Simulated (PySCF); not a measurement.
Isomers of C9H11Cl.

All values: PBE0/pcSseg-1 (PySCF) at GFN2-xTB geometries, gas phase, one conformer each.

(1) Rank by the lowest Hirshfeld charge on any atom, highest value first.
A. `[CH3:1][CH2:2][CH2:3][C:4]1=[CH:5][CH:6]=[CH:7]/[C:8]1=[CH:9]/[Cl:10]` with C1–C2–C3–C4 -65°, C2–C3–C4–C5 101°
B. `[CH3:1][CH2:2][C:3]#[C:4][C:5]1=[CH:6][C@@H:7]([Cl:8])[CH2:9][CH2:10]1` with C5–C6–C7–Cl8 -104°, C6–C7–C9–C10 -21°, C7–C9–C10–C5 20°, C4–C5–C10–C9 168°
C. `[CH2:1]=[CH:2][C:3]1=[CH:4][C@H:5]([CH2:6][Cl:7])[CH2:8][CH:9]=[CH:10]1` with C1–C2–C3–C4 -170°, C4–C5–C6–Cl7 173°, C3–C4–C5–C6 91°, C4–C5–C8–C9 43°, C5–C8–C9–C10 -30°, C2–C3–C10–C9 -164°

(2) Rank by HOMO–LUMO gap, highest first.
A. `[CH3:1][CH2:2][CH2:3][C:4]1=[CH:5][CH:6]=[CH:7]/[C:8]1=[CH:9]/[Cl:10]` with C1–C2–C3–C4 -65°, C2–C3–C4–C5 101°
B. `[CH3:1][CH2:2][C:3]#[C:4][C:5]1=[CH:6][C@@H:7]([Cl:8])[CH2:9][CH2:10]1` with C5–C6–C7–Cl8 -104°, C6–C7–C9–C10 -21°, C7–C9–C10–C5 20°, C4–C5–C10–C9 168°
C. `C#C[C@H]1[C@@H]2CCC[C@H]1[C@H]2Cl`
D. `[CH2:1]=[CH:2][C:3]1=[CH:4][C@H:5]([CH2:6][Cl:7])[CH2:8][CH:9]=[CH:10]1` with C1–C2–C3–C4 -170°, C4–C5–C6–Cl7 173°, C3–C4–C5–C6 91°, C4–C5–C8–C9 43°, C5–C8–C9–C10 -30°, C2–C3–C10–C9 -164°

(3) Rank by the lowest IAO charge on any atom, lowest value first.
A. `[CH3:1][CH2:2][CH2:3][C:4]1=[CH:5][CH:6]=[CH:7]/[C:8]1=[CH:9]/[Cl:10]` with C1–C2–C3–C4 -65°, C2–C3–C4–C5 101°
B. `C#C[C@H]1[C@@H]2CCC[C@H]1[C@H]2Cl`
C. `[CH2:1]=[CH:2][C:3]1=[CH:4][C@H:5]([CH2:6][Cl:7])[CH2:8][CH:9]=[CH:10]1` with C1–C2–C3–C4 -170°, C4–C5–C6–Cl7 173°, C3–C4–C5–C6 91°, C4–C5–C8–C9 43°, C5–C8–C9–C10 -30°, C2–C3–C10–C9 -164°

Results:

(1) C (-0.099 e), B (-0.110 e), A (-0.123 e).

(2) C (8.58 eV), B (5.75 eV), D (5.03 eV), A (4.16 eV).

(3) A (-0.418 e), C (-0.317 e), B (-0.265 e).

All values together:

```tsv
SMILES	μ (D)	HOMO (eV)	LUMO (eV)	lowest IAO charge (e)	highest IAO charge (e)	lowest Hirshfeld charge (e)	highest Hirshfeld charge (e)
C=CC1=C[C@H](CCl)CC=C1	1.72	-6.38	-1.35	-0.317 (C)	+0.165 (H)	-0.099 (C)	+0.050 (H)
C#C[C@H]1[C@@H]2CCC[C@H]1[C@H]2Cl	1.55	-7.70	0.88	-0.265 (C)	+0.201 (H)	-0.124 (C)	+0.089 (H)
CCCC1=CC=C/C1=C/Cl	0.49	-6.24	-2.08	-0.418 (C)	+0.176 (H)	-0.123 (C)	+0.061 (H)
CCC#CC1=C[C@@H](Cl)CC1	2.85	-6.72	-0.96	-0.409 (C)	+0.165 (H)	-0.110 (C)	+0.057 (H)
```

Conformers: `[CH2:1]=[CH:2][C:3]1=[CH:4][C@H:5]([CH2:6][Cl:7])[CH2:8][CH:9]=[CH:10]1` with C1–C2–C3–C4 -170°, C4–C5–C6–Cl7 173°, C3–C4–C5–C6 91°, C4–C5–C8–C9 43°, C5–C8–C9–C10 -30°, C2–C3–C10–C9 -164°; `[CH3:1][CH2:2][CH2:3][C:4]1=[CH:5][CH:6]=[CH:7]/[C:8]1=[CH:9]/[Cl:10]` with C1–C2–C3–C4 -65°, C2–C3–C4–C5 101°; `[CH3:1][CH2:2][C:3]#[C:4][C:5]1=[CH:6][C@@H:7]([Cl:8])[CH2:9][CH2:10]1` with C5–C6–C7–Cl8 -104°, C6–C7–C9–C10 -21°, C7–C9–C10–C5 20°, C4–C5–C10–C9 168°.

Run times: 4 timed runs behind this (PBE0/pcSseg-1 NMR shielding; inputs of 21 atoms) needed 30 to 73 s of wall time each, on one thread of AMD EPYC 9R45 or Arm Neoverse V1 (where recorded). Some hosts were shared with other jobs, which can slow a run.
